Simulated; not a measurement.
Reactions of H7InN2Si (`N[SiH2][NH][InH2]`).

Isolated molecules relaxed with PBE0-D4/def2-TZVP; ΔE leaves out vibrations. CCSD(T)/CBS adds triple-zeta CCSD(T) − MP2 to the extrapolated MP2 energy (def2 sets, frozen cores). This one scheme is used for every species, atoms too. DFT in def2-TZVPP. B3LYP here is the variant with VWN-RPA as its local correlation; programs differ in this. No spin–orbit coupling; open shells (•) take unrestricted orbitals. Spin–orbit coupling would lower the free atoms: a little for Si; strongly for In. def2 core potentials past Kr. For I, In, Se outer-core shells are correlated without core-valence functions, so the limit isn't a true one: a few kJ/mol of doubt a bond, and 10 to 20 or more in all where bonds break to atoms. Scalar relativity is left out up to krypton. One conformer a species, not always the lowest. Close contacts that the SMILES don't draw, and that count in the energies: In···N 2.39 Å in `N[SiH2][NH][InH2]`.

```tsv
reaction	B3LYP-D4 (kJ/mol)	ωB97X-V (kJ/mol)	CCSD/CBS(def2) (kJ/mol)
`N[SiH2][NH][InH2]` + `C=N` → `C=[N][InH2]` + `N[SiH2]N`	49	58	65
`N[SiH2][NH][InH2]` + `CCO` → `CCO[SiH2]N` + `[NH2][InH2]`	-26	-19	-12
`N[SiH2][NH][InH2]` + `[SiH3][SeH]` → `N[SiH2][Se][SiH3]` + `[NH2][InH2]`	11	18	23
`N[SiH2][NH][InH2]` → `[NH2][InH2]` + `N[SiH]`	235	256	255
`N[SiH2][NH][InH2]` + `N[SiH](N)F` → `N[SiH2]N[SiH](N)F` + `[NH2][InH2]`	12	20	28
`N[SiH2][NH][InH2]` + `OBF` → `FB[O][InH2]` + `N[SiH2]N`	-15	-12	-6
`N[SiH2][NH][InH2]` → 7 H• + In• + 2 N• + Si•	3305	3346	3285
`N[SiH2][NH][InH2]` + `NCN` → `NCN[SiH2]N` + `[NH2][InH2]`	23	30	37
`N[SiH2][NH][InH2]` + HI → `N[SiH2]I` + `[NH2][InH2]`	-9	-3	1
`N[SiH2][NH][InH2]` → `[InH2]`• + `[NH][SiH2]N`•	358	391	398
```

(1) Give the CCSD(T)/CBS values in the same order. (Best estimate.)

Largest T1 diagnostic: 0.018, for `[InH2]`•.

Answers

(1) The program gave: 67, -10, 23, 258, 29, -4, 3333, 39, 2, 413 kJ/mol.

Wall times of runs on species here (2 to 14 atoms): PBE0-D4/def2-TZVPP single point (20 runs), 0.35 to 5.5 s each on 2 to 4 threads, plus one NVIDIA H100 GPU for one of the runs; PBE0-D4/def2-TZVP vibrational analysis (16 runs), 3.6 s to 4.5 min each on 2 threads. They ran on various AMD EPYC and Arm Neoverse processors (where recorded). Some hosts and some GPUs were shared, and the program was a development build.
